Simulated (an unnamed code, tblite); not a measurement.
Forces on cis-PdBr2(CNMe)2 (C₄H₆Br₂N₂Pd) at its PBE0-D4/def2-SVP geometry. Charge 0, multiplicity 1.

In the def2 sets Pd takes a core potential; there is no spin–orbit coupling. The xTB rows come from tblite. Correlated methods freeze 24 core orbitals; core or outer-core shells of Pd, Br are correlated, in sets that lack core-valence functions.

GFN2-xTB (tblite), largest force 0.56 eV/Å:

```xyz
15
positions Å, forces eV/Å
Pd   -0.766    1.463   -0.293   -0.238    0.456   -0.091
Br   -2.295    2.199   -2.055    0.345   -0.111    0.427
Br   -0.750    3.606    0.885   -0.044   -0.463   -0.310
C     0.432    0.954    1.132    0.004   -0.197   -0.099
N     1.145    0.708    2.017    0.294    0.041    0.444
C     1.981    0.576    3.140   -0.111    0.080   -0.116
H     1.979    1.519    3.707   -0.033   -0.204   -0.171
H     3.007    0.347    2.820   -0.290    0.063   -0.023
H     1.617   -0.236    3.786    0.007    0.189   -0.231
C    -0.827   -0.194   -1.281    0.140   -0.077    0.155
N    -0.905   -1.162   -1.922   -0.139   -0.344   -0.389
C    -1.112   -2.234   -2.808   -0.016    0.165    0.068
H    -1.818   -1.925   -3.593    0.165   -0.029    0.209
H    -1.528   -3.095   -2.266    0.104    0.277   -0.044
H    -0.160   -2.528   -3.271   -0.190    0.153    0.171
```

PBE0-D4/def2-TZVP (unnamed code), largest force 1.03 eV/Å:

```
Pd -0.005 0.009 -0.003
Br 0.073 -0.044 0.078
Br 0.006 -0.105 -0.046
C 0.536 -0.164 0.682
N -0.623 0.176 -0.798
C 0.218 -0.016 0.303
H -0.016 -0.231 -0.162
H -0.272 0.059 0.054
H 0.071 0.203 -0.185
C -0.071 -0.723 -0.502
N 0.092 0.834 0.590
C -0.065 -0.273 -0.244
H 0.179 -0.057 0.212
H 0.107 0.237 -0.113
H -0.231 0.096 0.136
```

PBE-QIDH/def2-TZVP (unnamed code), largest force 1.11 eV/Å:

```
Pd 0.010 -0.021 0.003
Br 0.243 -0.119 0.277
Br -0.001 -0.341 -0.183
C 0.368 -0.122 0.466
N -0.677 0.207 -0.857
C 0.389 -0.049 0.528
H -0.033 -0.372 -0.272
H -0.445 0.097 0.077
H 0.107 0.329 -0.307
C -0.041 -0.500 -0.340
N 0.088 0.911 0.628
C -0.103 -0.494 -0.419
H 0.290 -0.081 0.350
H 0.173 0.390 -0.175
H -0.369 0.165 0.224
```

Cost (inputs of 15 atoms), wall time on AMD EPYC 9R45: PBE0-D4/def2-TZVP single point in the unnamed code, 12 s on 4 threads. Time covers all that its run computed. The hosts were shared with other jobs. The unnamed code was a development build.
